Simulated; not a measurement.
Total energies of Co(methallyl)(CO)3 (C7H7CoO3) from the program at PBE0-D4/def2-TZVP, gas phase (1 Eh = 27.2114 eV = 2625.5 kJ/mol). The reference geometry is relaxed at PBE-D4/def2-SVP.

Cartesian coordinates in Å:
```
Co 0.010 -0.904 -0.406
C -1.490 0.455 0.128
C -0.176 1.018 0.184
C 0.471 1.470 1.469
C 0.504 1.017 -1.075
H -2.114 0.598 -0.768
H -2.048 0.301 1.065
H 0.266 2.551 1.634
H 0.074 0.917 2.342
H 1.570 1.339 1.441
H -0.059 1.177 -2.007
H 1.563 1.320 -1.112
C 1.721 -1.343 -0.407
O 2.847 -1.624 -0.430
C -0.709 -1.592 -1.911
O -1.148 -2.085 -2.864
C -0.472 -1.961 0.925
O -0.810 -2.655 1.792
```

```tsv
state	geometry	energy (Eh)
charge 0 singlet	reference	-1878.86026
charge 1 doublet	reference	-1878.57889
charge 1 doublet	relaxed at PBE-D4/def2-SVP	-1878.60437
charge -1 doublet	reference	-1878.86109
charge -1 doublet	relaxed at PBE-D4/def2-SVP	-1878.88229
charge 0 triplet	relaxed at PBE-D4/def2-SVP	-1878.81907
free Co atom (quartet)	–	-1382.49072
free C atom (triplet)	–	-37.80537
free H atom (doublet)	–	-0.50104
free O atom (triplet)	–	-75.01860
```

Q: Work out the vertical ionisation energy to the doublet.

A: E(charge 1 doublet) − E(charge 0 singlet) = -1878.57889 − (-1878.86026) = 0.28137 Eh = 7.66 eV. For comparison, −ε of the highest occupied level is 6.65 eV at this level, 1.01 eV less.

Q: Work out the vertical electron affinity, to the doublet.

A: E(charge 0 singlet) − E(charge -1 doublet) = -1878.86026 − (-1878.86109) = 0.00083 Eh = 0.02 eV; so near zero that its sign isn't settled. The basis lacks diffuse functions, which makes affinities too small.

Q: Give the fundamental gap IE − EA, the Mulliken electronegativity (IE + EA)/2 and the hardness (IE − EA)/2.

A: From the values in Eh: IE − EA = 0.28137 − 0.00083 = 0.28054 Eh = 7.63 eV; (IE + EA)/2 = 3.84 eV; (IE − EA)/2 = 3.82 eV. The HOMO–LUMO gap of the same run is 5.60 eV, 2.03 eV smaller than the fundamental gap.

Q: How much does the charge 1 doublet relax, and what is the adiabatic ionisation energy?

A: Relaxation: -1878.57889 − (-1878.60437) = 0.02548 Eh = 0.69 eV. Adiabatic ionisation energy: 0.25589 Eh = 6.96 eV, without zero-point energy. 

Q: How much does the charge -1 doublet relax, and what is the adiabatic electron affinity?

A: Relaxation: -1878.86109 − (-1878.88229) = 0.02120 Eh = 0.58 eV. Adiabatic electron affinity: 0.02203 Eh = 0.60 eV, without zero-point energy. Bonds change on the way (1 lost, 0 formed), so the relaxed form is another species. 

Q: Which of the charge 0 states is lowest, and how far above it are the others?

A: The singlet. triplet: -1878.81907 − (-1878.86026) = 0.04119 Eh = 108.1 kJ/mol. The triplet differs in its bonds from the reference.

Q: What is the binding energy per atom against free atoms?

A: Atoms: 1 × (-1382.49072) + 7 × (-37.80537) + 7 × (-0.50104) + 3 × (-75.01860) = -1875.69139 Eh. Binding: -1875.69139 − (-1878.86026) = 3.16887 Eh = 86.23 eV, or 4.79 eV for each of 18 atoms (no zero-point energy, no counterpoise term).

The restricted singlet is unstable towards broken spin symmetry in Hartree–Fock (as tested in another run); at PBE0-D4/def2-TZVP this wasn't settled. At PBE0-D4/def2-TZVP the highest occupied level of the charge -1 doublet lies above zero (up to 1.18 eV). Energy differences put its binding near zero (0.02 eV; vertical, to the charge 0 singlet, at PBE0-D4/def2-TZVP), which leaves it undecided.

Cost: 6 timed runs behind this (PBE0-D4/def2-TZVP single point; inputs of 18 atoms) took 7.5 to 22 s of wall time each (median 11 s), on one NVIDIA H100 GPU, with 2 threads of AMD EPYC 7R13. Launch command: `dft run in.yaml --threads 2 --pin off --events-out ev --progress --plain --max-ram 32768MiB --backend cuda --devices 0, --max-vram 18GiB`. The hosts and some GPUs were shared with other jobs. The program was a development build.
